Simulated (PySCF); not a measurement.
Rapidly exchanging positions averaged, single conformer, relativity neglected, isolated molecule. GFN2-xTB structure; GIAO PBE0/pcSseg-1 shieldings; PySCF 2.14.

Shifts are taken against calculated references (same method and geometry level): ¹H (31.72 ppm) and ¹³C (186.93 ppm) vs TMS. Acid and N–H amide carbonyl carbons lie up to 10 ppm further downfield in solution (hydrogen bonding). Shifts are as computed. Against solution values, carbons near 30 ppm lie about +3 ppm off and those near 130 ppm about +5 ppm; carbons on Cl a further +6 ppm. Of 1309 compounds with measured shifts, 239 miss one by over three times the rms of a fit or turn the order of signals round; such compounds aren't used in these exercises. Carbons bonded to Cl come out too deshielded. OH and NH positions are gas-phase values without hydrogen bonding to other molecules.

**Question.** Order these molecules by the shift of their most shielded carbon, lowest δ first.
A. CC#CC(Cl)(Cl)[SiH2]F
B. F[C@@H]1C[C@H]1[SiH3]
C. COCC(=O)O
D. CCC1=C(OC)[SiH2][SiH2]O1

**Answer.** B (0.4 ppm, three-membered-ring carbon), A (5.6 ppm, propargylic methyl carbon), D (15.0 ppm, methyl carbon), C (59.9 ppm, methyl carbon bonded to O).

**Question.** Order these molecules by the shift of their most shielded carbon-bound hydrogen, lowest δ first.
A. F[C@@H]1C[C@H]1[SiH3]
B. CC#CC(Cl)(Cl)[SiH2]F
C. CCC1=C(OC)[SiH2][SiH2]O1
D. COCC(=O)O

**Answer.** A (0.36 ppm, hydrogen on a three-membered-ring carbon), C (1.08 ppm, hydrogen on a methyl carbon), B (2.26 ppm, hydrogen on a propargylic methyl carbon), D (3.73 ppm, hydrogen on a methyl carbon bonded to O).

**Question.** How many ¹³C and ¹H signals does each give (equivalence by symmetry and fast rotation, but not about amide C–N or C=N bonds)? `COCC(=O)O`, `CCC1=C(OC)[SiH2][SiH2]O1`, `F[C@@H]1C[C@H]1[SiH3]`, `CC#CC(Cl)(Cl)[SiH2]F`

**Answer.** COCC(=O)O: 3 C, 3 H; CCC1=C(OC)[SiH2][SiH2]O1: 5 C, 5 H; F[C@@H]1C[C@H]1[SiH3]: 3 C, 5 H; CC#CC(Cl)(Cl)[SiH2]F: 4 C, 2 H.

Run times: 4 timed runs behind this (PBE0/pcSseg-1 NMR shielding; inputs of 12 to 21 atoms) needed 9.4 to 95 s of wall time each, on one thread of Arm Neoverse N1 or Arm Neoverse V2 (where recorded). Some hosts were shared, so the times are rough.
